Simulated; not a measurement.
O4+, configuration [He] 2s2. All-electron calculation, Dirac Kohn-Sham, SOGGA, spin-unpolarised, spherical densities, finite nucleus; Fermi nuclear charge, rms radius 2.6991 fm. Program: a radial shooting solver on a logarithmic mesh with Libxc functionals.

Unscreened Slater integrals over Kohn-Sham orbitals (hartree). Large and small components are both included.

F0(2s1/2,2s1/2): 0.96918
F0(2s1/2,1s1/2): 1.3569
G0(2s1/2,1s1/2): 0.11937
F0(1s1/2,1s1/2): 4.7343

The calculation behind this took 0.03 s of wall time on one thread (processor not recorded).
